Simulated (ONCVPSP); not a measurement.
californium (Cf), ONCV: configuration errors across variants

californium, optimised norm-conserving Vanderbilt (ONCV), made with ONCVPSP 4.0.1 (PBEsol, scalar-relativistic). Core [Xe] 4f14 5d10, reference 5f10 6s2 6p6 7s1 (charge +1). Waves: 6s+7s: rc 2.10 bohr, ncon 4, nbas 8, qcut 5.3 1/bohr, 2 projectors; 6p: rc 1.90 bohr, ncon 4, nbas 8, qcut 4.2 1/bohr, 2 projectors, debl 2.9 Ha; d scattering state at 0.03 Ha: rc 1.80 bohr, ncon 4, nbas 7, qcut 4.6 1/bohr, 1 projector; 5f: rc 1.05 bohr, ncon 4, nbas 8, qcut 9.6 1/bohr, 3 projectors, debl 1.2 Ha. Local part: polynomial inside 0.95 bohr (lpopt 1, dvloc0 3 Ha). Core correction: Teter function, fcfact 4.75, rcfact 1.2.

In the d channel the program set the typed energies aside and used 0.050 Ha.

All-electron excitation energies from the reference (eV): (1) 5f10 6s2 6p6 7s2 -6.616; (2) 5f10 6s2 6p6 7s0 12.242; (3) 5f9 6s2 6p6 7s0 37.761.

A true bound ghost makes a file unfit for plane-wave use even where its test errors are small: the radial tests pick states by their node count and pass the ghost by.

Errors AE − PS in meV (a dash: test not solved or not reliable):

```csv
change,(1),(2),(3),bound ghosts,GHOST(+) flags above zero
base,+5.3,-8.4,+36,"s, f","p, d"
f: debl 0.4,+5.3,-8.4,+36,"s, f","p, d, f"
f: debl 0.8,+5.3,-8.4,+36,"s, f","p, d"
f: debl 1.3,+5.3,-8.4,+36,"s, f","p, d"
f: debl 4.9,+5.3,-8.4,+37,"s, f","p, d, f"
```

Problem. Give the same row for: f: debl 2.4.

Solution. +5.3, -8.4, +37; bound ghosts: s, f; GHOST(+) flags above zero: p, d.

Timing: 6 timed runs behind this took 6.7 to 6.9 s of wall time each (median 6.7 s), on one thread (processor not recorded).
